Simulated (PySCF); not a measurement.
C6H5CuO, charge -1, doublet, at the geometry of the source list (the multiplicity is a formal guess); BLYP/STO-3G (PySCF).

Here is a job for PySCF.
```python
from pyscf import gto, scf, dft

mol = gto.Mole()
mol.atom = '''
    Cu    0.52210000    0.22760000    0.87150000
    C    -1.36000000   -0.37300000    0.03070000
    C    -0.37400000   -1.32420000   -0.31370000
    C     0.61420000   -0.67010000   -1.08020000
    C     0.23970000    0.68570000   -1.21030000
    C    -0.97990000    0.86930000   -0.52410000
    H    -2.27850000   -0.57650000    0.55420000
    H    -0.41180000   -2.37850000   -0.09940000
    H     1.46170000   -1.13940000   -1.54970000
    H     0.75220000    1.42950000   -1.79600000
    H    -1.55940000    1.77620000   -0.49780000
    O     1.97340000    0.86150000    3.28510000
    C     1.40040000    0.61180000    2.32980000
'''
mol.basis = 'sto-3g'
mol.charge = -1
mol.spin = 1
mol.verbose = 4
mol.build()

mf = dft.UKS(mol)
mf.xc = 'blyp'
mf.kernel()
mf.analyze()
```

Q: Predict the main parts of the log of this PySCF run.

A: 
```
PySCF version 2.14.0

[INPUT] verbose = 4
[INPUT] num. atoms = 13
[INPUT] num. electrons = 79
[INPUT] charge = -1
[INPUT] spin (= nelec alpha-beta = 2S) = 1
[INPUT] symmetry False subgroup None
[INPUT] Mole.unit = angstrom
[INPUT] Symbol           X                Y                Z      unit          X                Y                Z       unit  Magmom
[...]
nuclear repulsion = 566.937087577264
number of shells = 34
number of NR pGTOs = 174
number of NR cGTOs = 58
basis = sto-3g
ecp = {}

******** <class 'pyscf.dft.uks.UKS'> ********
method = UKS
initial guess = minao
damping factor = 0
level_shift factor = 0
DIIS = <class 'pyscf.scf.diis.CDIIS'>
diis_start_cycle = 1
diis_space = 8
diis_damp = 0
SCF conv_tol = 1e-09
SCF conv_tol_grad = None
SCF max_cycles = 50
direct_scf = True
direct_scf_tol = 1e-13
number electrons alpha = 40  beta = 39
XC library pyscf.dft.libxc version 7.1.2
    S. Lehtola, C. Steigemann, M. J. T. Oliveira, and M. A. L. Marques,  SoftwareX 7, 1–5 (2018)
XC functionals = blyp
    A. D. Becke,  Phys. Rev. A 38, 3098 (1988)
    C. Lee, W. Yang, and R. G. Parr,  Phys. Rev. B 37, 785 (1988)
    B. Miehlich, A. Savin, H. Stoll, and H. Preuss,  Chem. Phys. Lett. 157, 200 (1989)
radial grids:
    Treutler-Ahlrichs [JCP 102, 346 (1995); DOI:10.1063/1.469408] (M4) radial grids

becke partition: Becke, JCP 88, 2547 (1988); DOI:10.1063/1.454033
pruning grids: <function nwchem_prune>
grids dens level: 3
symmetrized grids: False
atomic radii adjust function: <function treutler_atomic_radii_adjust>
small_rho_cutoff = 0
Set gradient conv threshold to 3.16228e-05
tot grids = 168472
init E= -1923.74801255325

cycle= 1 E= -1898.21557787297  delta_E= 25.5  |g|=  3.7  |ddm|= 6.52
cycle= 2 E= -1907.35247338566  delta_E= -9.14  |g|= 3.02  |ddm|= 10.1
cycle= 3 E= -1919.62524371878  delta_E= -12.3  |g|= 1.75  |ddm|= 10.6
cycle= 4 E= -1897.30418792122  delta_E= 22.3  |g|=  3.4  |ddm|= 7.04
cycle= 5 E= -1898.05498061367  delta_E= -0.751  |g|= 3.81  |ddm|= 0.99
cycle= 6 E= -1898.99893045312  delta_E= -0.944  |g|=  4.2  |ddm|= 0.417
cycle= 7 E= -1899.26212710602  delta_E= -0.263  |g|= 4.22  |ddm|= 0.445
cycle= 8 E= -1899.51183238047  delta_E= -0.25  |g|=  4.3  |ddm|= 0.222
cycle= 9 E= -1899.54209537326  delta_E= -0.0303  |g|= 4.31  |ddm|= 0.108
cycle= 10 E= -1897.76504282537  delta_E= 1.78  |g|= 3.98  |ddm|= 2.05
cycle= 11 E= -1909.18180333005  delta_E= -11.4  |g|= 3.25  |ddm|= 6.12
cycle= 12 E= -1918.17875922505  delta_E=   -9  |g|= 1.91  |ddm|= 6.45

cycle= 13 E= -1921.17065407969  delta_E= -2.99  |g|= 2.44  |ddm|= 4.93
cycle= 14 E= -1898.53766685379  delta_E= 22.6  |g|= 4.23  |ddm|= 4.57
cycle= 15 E= -1894.98494786182  delta_E= 3.55  |g|= 3.92  |ddm|= 3.65
cycle= 16 E= -1897.03617010375  delta_E= -2.05  |g|= 3.76  |ddm|= 3.59
cycle= 17 E= -1899.13621243513  delta_E= -2.1  |g|= 4.52  |ddm|= 3.75
cycle= 18 E= -1899.78724341972  delta_E= -0.651  |g|= 4.43  |ddm|= 3.47
cycle= 19 E= -1899.61162858943  delta_E= 0.176  |g|=  4.4  |ddm|= 0.217
cycle= 20 E= -1914.19329757715  delta_E= -14.6  |g|= 2.77  |ddm|= 5.34
cycle= 21 E= -1919.02903537014  delta_E= -4.84  |g|= 2.09  |ddm|= 5.07
cycle= 22 E= -1916.6454860605  delta_E= 2.38  |g|= 2.44  |ddm|= 4.19
cycle= 23 E= -1922.75162493454  delta_E= -6.11  |g|= 1.98  |ddm|=  3.4
cycle= 24 E= -1910.13813927603  delta_E= 12.6  |g|= 4.84  |ddm|= 3.27
cycle= 25 E= -1900.54960343338  delta_E= 9.59  |g|= 4.54  |ddm|=  2.5
cycle= 26 E= -1900.19114971221  delta_E= 0.358  |g|= 4.39  |ddm|= 0.224
cycle= 27 E= -1903.18744762066  delta_E=   -3  |g|=  5.3  |ddm|= 1.01
cycle= 28 E= -1909.66353602132  delta_E= -6.48  |g|= 4.82  |ddm|= 2.09
cycle= 29 E= -1910.037290106  delta_E= -0.374  |g|= 3.33  |ddm|= 4.25
cycle= 30 E= -1921.62309907402  delta_E= -11.6  |g|= 1.63  |ddm|= 4.36
cycle= 31 E= -1923.93952918578  delta_E= -2.32  |g|= 0.753  |ddm|= 3.51
cycle= 32 E= -1916.48553738647  delta_E= 7.45  |g|= 4.95  |ddm|=  3.2
cycle= 33 E= -1917.5271858585  delta_E= -1.04  |g|= 4.73  |ddm|= 0.23
cycle= 34 E= -1918.39694799526  delta_E= -0.87  |g|=  4.5  |ddm|= 0.202
cycle= 35 E= -1908.54052374916  delta_E= 9.86  |g|= 4.77  |ddm|= 2.09
cycle= 36 E= -1909.39454063587  delta_E= -0.854  |g|= 4.88  |ddm|= 0.274
cycle= 37 E= -1909.46452979035  delta_E= -0.07  |g|=  4.9  |ddm|= 0.0689
cycle= 38 E= -1909.55369722121  delta_E= -0.0892  |g|=  4.8  |ddm|= 0.672
cycle= 39 E= -1922.55282904136  delta_E=  -13  |g|= 1.33  |ddm|=  4.1

cycle= 40 E= -1915.53885992537  delta_E= 7.01  |g|=  2.8  |ddm|= 5.31
cycle= 41 E= -1917.72602425274  delta_E= -2.19  |g|= 4.12  |ddm|= 4.31
cycle= 42 E= -1919.79428322638  delta_E= -2.07  |g|= 3.26  |ddm|= 1.69
cycle= 43 E= -1916.27142240435  delta_E= 3.52  |g|= 4.47  |ddm|= 1.78
cycle= 44 E= -1917.04454660731  delta_E= -0.773  |g|= 4.39  |ddm|= 0.337
cycle= 45 E= -1914.76737211007  delta_E= 2.28  |g|= 4.65  |ddm|= 0.672
cycle= 46 E= -1915.13162312357  delta_E= -0.364  |g|= 4.67  |ddm|= 0.339
cycle= 47 E= -1916.4334153505  delta_E= -1.3  |g|= 4.48  |ddm|= 0.465
cycle= 48 E= -1841.56855065668  delta_E= 74.9  |g|= 5.15  |ddm|= 14.4

cycle= 49 E= -1907.58666068653  delta_E=  -66  |g|= 3.37  |ddm|= 15.5

cycle= 50 E= -1921.20923273573  delta_E= -13.6  |g|= 1.39  |ddm|= 6.34
SCF not converged.
SCF energy = -1921.20923273573 after 50 cycles  <S^2> = 0.75026858  2S+1 = 2.0002686
**** SCF Summaries ****
Total Energy =                       -1921.209232735725891
Nuclear Repulsion Energy =             566.937087577263810
One-electron Energy =                -3866.858267168571729
Two-electron Energy =                 1378.711946855582028
Two-electron Coulomb Energy =         1491.635315687918592
DFT Exchange-Correlation Energy =     -112.923368832336536
**** MO energy ****
                             alpha | beta                alpha | beta
[...]
To work with the spin densities directly, `use mulliken_meta_spin()` only printing them here.

 ** Mulliken spin pop alpha/beta on meta-lowdin orthogonal AOs **
 ** Mulliken Spin Density (per AO)  **
spin_pop of  0 Cu 1s        0.00000
spin_pop of  0 Cu 2s       -0.00000
spin_pop of  0 Cu 3s        0.00000
spin_pop of  0 Cu 4s        0.00111
spin_pop of  0 Cu 2px      -0.00000
spin_pop of  0 Cu 2py      -0.00000
spin_pop of  0 Cu 2pz      -0.00000
spin_pop of  0 Cu 3px      -0.00000
spin_pop of  0 Cu 3py      -0.00001
spin_pop of  0 Cu 3pz       0.00001
spin_pop of  0 Cu 4px       0.00244
spin_pop of  0 Cu 4py       0.00825
spin_pop of  0 Cu 4pz       0.00837
spin_pop of  0 Cu 3dxy      0.00141
spin_pop of  0 Cu 3dyz      0.00049
spin_pop of  0 Cu 3dz^2     0.00042
spin_pop of  0 Cu 3dxz      0.00034
spin_pop of  0 Cu 3dx2-y2    0.00007
spin_pop of  1 C 1s        0.00000
spin_pop of  1 C 2s       -0.00175
spin_pop of  1 C 2px       0.02385
spin_pop of  1 C 2py       0.00640
spin_pop of  1 C 2pz       0.07960
spin_pop of  2 C 1s       -0.00000
spin_pop of  2 C 2s       -0.00042
spin_pop of  2 C 2px       0.00376
spin_pop of  2 C 2py      -0.00137
spin_pop of  2 C 2pz       0.00488
spin_pop of  3 C 1s       -0.00000
spin_pop of  3 C 2s       -0.00023
spin_pop of  3 C 2px       0.05253
spin_pop of  3 C 2py       0.00580
spin_pop of  3 C 2pz       0.11179
spin_pop of  4 C 1s        0.00000
spin_pop of  4 C 2s        0.00154
spin_pop of  4 C 2px       0.09035
spin_pop of  4 C 2py       0.02110
spin_pop of  4 C 2pz       0.22856
spin_pop of  5 C 1s       -0.00000
spin_pop of  5 C 2s       -0.00099
spin_pop of  5 C 2px       0.07675
spin_pop of  5 C 2py       0.02078
spin_pop of  5 C 2pz       0.24000
spin_pop of  6 H 1s        0.00228
spin_pop of  7 H 1s        0.00335
spin_pop of  8 H 1s        0.00147
spin_pop of  9 H 1s       -0.00103
spin_pop of  10 H 1s        0.00264
spin_pop of  11 O 1s       -0.00000
spin_pop of  11 O 2s        0.00025
spin_pop of  11 O 2px      -0.00057
spin_pop of  11 O 2py      -0.00020
spin_pop of  11 O 2pz      -0.00071
spin_pop of  12 C 1s       -0.00000
spin_pop of  12 C 2s        0.00298
spin_pop of  12 C 2px       0.00289
spin_pop of  12 C 2py       0.00208
spin_pop of  12 C 2pz      -0.00124
 ** Mulliken Spin Density (per atom)  **
spin density of  0 Cu =      0.02290
spin density of  1 C =      0.10810
spin density of  2 C =      0.00684
spin density of  3 C =      0.16989
spin density of  4 C =      0.34155
spin density of  5 C =      0.33654
spin density of  6 H =      0.00228
spin density of  7 H =      0.00335
spin density of  8 H =      0.00147
spin density of  9 H =     -0.00103
spin density of  10 H =      0.00264
spin density of  11 O =     -0.00123
spin density of  12 C =      0.00671
 ** Mulliken pop alpha/beta on meta-lowdin orthogonal AOs **
 ** Mulliken pop       alpha | beta **
In total            40.00000 | 39.00000
 ** Mulliken atomic charges   ( Nelec_alpha | Nelec_beta ) **
charge of  0Cu =     -0.55071  (    14.78681     14.76390 )
charge of  1C =     -0.44309  (     3.27560      3.16750 )
charge of  2C =     -0.02245  (     3.01465      3.00781 )
charge of  3C =     -0.35340  (     3.26165      3.09176 )
charge of  4C =     -0.81076  (     3.57615      3.23460 )
charge of  5C =     -0.52297  (     3.42975      3.09322 )
charge of  6H =      0.11210  (     0.44509      0.44281 )
charge of  7H =      0.12129  (     0.44103      0.43768 )
charge of  8H =      0.13139  (     0.43504      0.43357 )
charge of  9H =      0.12605  (     0.43646      0.43749 )
charge of  10H =      0.14425  (     0.42919      0.42655 )
charge of  11O =     -0.35951  (     4.17914      4.18037 )
charge of  12C =      1.42781  (     2.28945      2.28274 )

WARN: System has nonzero charge -1; the dipole moment is origin-dependent.
Location of origin: [0. 0. 0.]

Dipole moment(X, Y, Z, Debye):  4.50622, -2.35327,  9.15529
```

The run did not converge; its last values are not results.
